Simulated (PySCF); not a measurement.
PySCF job for Al(H)(F)2(NH3) (AlF₂H₄N), SMILES N.[F][AlH][F] (of its parts, which are bonded in the computed structure), neutral, multiplicity 1, HF/pcSseg-1. Geometry optimised at TPSSh-D3(BJ)/def2-SVP.

```python
import numpy as np
from pyscf import gto, scf, dft
from pyscf.prop.nmr import rhf as nmr

mol = gto.M(
    atom='''
    Al   -0.30945684    0.44768956    0.00000000
    H    -0.32175267    2.02815101    0.00000001
    F    -0.73606230   -0.35405246    1.42138312
    F    -0.73606230   -0.35405246   -1.42138312
    N     1.65664630   -0.10853667   -0.00000000
    H     2.33462036    0.65870599    0.00000001
    H     1.83133426   -0.68706014    0.82813975
    H     1.83133426   -0.68706013   -0.82813975
    ''',
    basis='pcSseg-1',
    charge=0,
    spin=0,
    max_memory=1600,
    verbose=3,
)
mf = scf.RHF(mol)
mf.conv_tol = 1e-10
mf.max_cycle = 100
mf.kernel()
n = nmr.NMR(mf)
n.verbose = 2
n.max_cycle_cphf = 60
sigma = n.kernel()
print('atom   isotropic/ppm   span/ppm')
for i, s in enumerate(sigma):
    w = np.linalg.eigvalsh((s + s.T) / 2)
    print(f'{mol.atom_symbol(i):2s}{i + 1:3d} {w.mean():14.3f} {w[2] - w[0]:11.3f}')
```

Log of the run:

```
converged SCF energy = -497.729689155624
atom   isotropic/ppm   span/ppm
Al  1        524.581     106.676
H   2         28.192       8.583
F   3        391.824      98.696
F   4        391.824      98.696
N   5        237.553       2.016
H   6         29.397      16.837
H   7         28.985      16.847
H   8         28.985      16.847
```

Self-consistency was reached.

Cost: roughly 9 core-seconds.
